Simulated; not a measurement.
`CCF` + `FB(F)[SeH]` → `C[Se]B(F)F` + `CF` at 700 K and 1 bar (substitution at a C–C bond).

Computed with an electronic-structure code on PBE0-D4/def2-TZVP structures; ΔE is electronic, products minus reactants. CCSD(T)/CBS adds triple-zeta CCSD(T) − MP2 to the extrapolated MP2 energy (def2 sets, frozen cores). This one scheme is used for every species. For Se outer-core shells are correlated without core-valence functions, which leaves a few kJ/mol of doubt a bond. Scalar relativity is left out up to krypton. Each species was taken in one conformer, which may not be the lowest.

```json
{"species": "`CCF`", "CCSD(T)/CBS energy (Eh)": "-178.90141", "H − E (kJ/mol)": "224.7", "S (J/(mol·K))": "331.8"}
{"species": "`FB(F)[SeH]`", "CCSD(T)/CBS energy (Eh)": "-2625.82827", "H − E (kJ/mol)": "94.3", "S (J/(mol·K))": "369.3"}
{"species": "`C[Se]B(F)F`", "CCSD(T)/CBS energy (Eh)": "-2665.08866", "H − E (kJ/mol)": "190.7", "S (J/(mol·K))": "440.9"}
{"species": "`CF`", "CCSD(T)/CBS energy (Eh)": "-139.63461", "H − E (kJ/mol)": "133.6", "S (J/(mol·K))": "263.9"}
```

H − E and S are ideal-gas, rigid-rotor, harmonic terms from PBE0-D4/def2-TZVP, for one conformer and one mirror image of each species. 1 Eh = 2625.50 kJ/mol, R = 8.31446 J/(mol·K).

Q: By hand: ΔE, ΔH, ΔS and ΔG.

A: ΔE = (-2665.08866) + (-139.63461) − (-178.90141) − (-2625.82827) = 0.00641 Eh = 16.8 kJ/mol. Δ(H − E) = 190.7 + 133.6 − 224.7 − 94.3 = 5.3, so ΔH = 22.1 kJ/mol. ΔS = 440.9 + 263.9 − 331.8 − 369.3 = 3.7 J/(mol·K). ΔG = 22.1 − 700 × (3.7)/1000 = 19.5 kJ/mol.

Q: By hand: the equilibrium constant, and the temperature at which ΔG would vanish if ΔH and ΔS stayed fixed.

A: log₁₀ K = −ΔG/(RT ln 10) = -1.5. ΔG = 0 at ΔH/ΔS = 5973 K, far beyond where these terms or the molecules hold.

The number of gas molecules stays the same, so ΔS is small and ΔH decides. A doubt of 5 kJ/mol in ΔE shifts log₁₀ K by 0.4 here. Other conformers and mirror images would add mixing entropy, several J/(mol·K) or more a flexible species. These are equilibria of isolated gas molecules and say nothing of rates. Largest T1 diagnostic: 0.012 (customary marks: 0.02 for closed shells, 0.045 for open ones).

Wall-clock times of runs on species here (5 to 8 atoms): PBE0-D4/def2-TZVP relaxation (4 runs), 4.2 to 24 s each; PBE0-D4/def2-TZVP vibrational analysis (4 runs), 7.5 s to 1.8 min each. They ran on 2 to 4 threads of Arm Neoverse V1 (where recorded). Some hosts were shared, so the times are rough. The program was a development build.
